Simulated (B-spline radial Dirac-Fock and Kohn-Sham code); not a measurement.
# Auger parameter of polonium: the L3 level and its strongest L3-MM line

These are calculated numbers from a radial atomic solver; the model is Dirac-Fock energy differences between relaxed states, corrected for Breit and QED terms. The modified Auger parameter α′ is the binding energy plus the kinetic energy of the Auger electron; it does not depend on the energy zero. For free ions it tends to fall with charge, since less charge screens the final holes.

```
species           configuration  binding 2p3/2 (eV)  Auger line  kinetic (eV)  α′ (eV)
     Po  [Xe] 4f14 5d10 6s2 6p4             13817.4    M4M5 J=4        8233.3  22050.7
     Po  [Xe] 4f14 5d10 6s1 6p5             13819.4    M4M5 J=4        8231.4  22050.8
    Po⁺  [Xe] 4f14 5d10 6s2 6p3             13826.9    M4M5 J=4        8222.5  22049.3
   Po²⁺  [Xe] 4f14 5d10 6s2 6p2             13837.4    M4M5 J=4        8210.8  22048.2
   Po³⁺  [Xe] 4f14 5d10 6s2 6p1             13848.9    M4M5 J=4        8198.3  22047.2
   Po⁴⁺      [Xe] 4f14 5d10 6s2             13861.2    M4M5 J=4        8185.0  22046.3
   Po⁵⁺      [Xe] 4f14 5d10 6s1             13875.9    M4M5 J=4        8169.6  22045.5
   Po⁶⁺          [Xe] 4f14 5d10             13891.2    M4M5 J=4        8153.5  22044.7
```
